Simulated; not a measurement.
A geometry optimisation was started from the structure below. S2Si3, start arrangement: planar ring, atoms in the order S-Si-Si-S-Si.

```xyz
5

S      1.8636     0.0000     0.0000
Si     0.5759     1.7724     0.0000
Si    -1.5077     1.0954     0.0000
S     -1.5077    -1.0954     0.0000
Si     0.5759    -1.7724     0.0000
```
Charge 0, spin multiplicity 1.

**Question.** Describe the outcome of relaxing it with PBE-D3(BJ)/def2-TZVP, restricted as run.

**Answer.** After 5 energy evaluations the energy has fallen by 4.04 kcal/mol and the network of the start is kept, and the end is planar, 5 bonds (2 S with 2 neighbours, 3 Si with 2 neighbours). The end point (C2v): saddle of order 1 or more (45i, 30i cm⁻¹; values under 40i may be noise). The lowest imaginary mode moves mainly Si2, Si3, S1, S4. The symmetry of the start probably held the run here.
Followed downhill from there, the structure relaxes by a further 6.78 kcal/mol and now the atoms rearrange to a network that is planar, 6 bonds (1 S with 2 neighbours, 1 S with 3 neighbours, 2 Si with 2 neighbours, 1 Si with 3 neighbours). Newly counted as bonds: Si2–S4 (3.60 → 2.40 Å). The end point (Cs): minimum.

Final geometry:
Distances (Å): S1–Si2 2.100, S1–Si5 2.212, Si2–Si3 2.185, Si2–S4 2.403, Si3–S4 2.333, S4–Si5 2.195; angles (°): Si2–S1–Si5 85.9, S1–Si2–Si3 156.8, S1–Si2–S4 95.9, Si3–Si2–S4 60.9, Si2–Si3–S4 64.2, Si2–S4–Si3 54.9, Si2–S4–Si5 79.3, Si3–S4–Si5 134.3, S1–Si5–S4 98.9.

Another start of this set ends 30.6 kcal/mol lower at this level (three-dimensional, each S bonded to all three Si; C2v). The multiplicity was held at 1; other spin states were not compared, and one may lie lower. Bonds are judged by distance (1.2 times the sum of covalent radii, 1.32 for bridging hydrogen, 1.5 where pieces are held stiffly; atoms across a flat four-ring of two O, N, S or halogen bridges, and doubly bridged s-block atoms, are not joined).
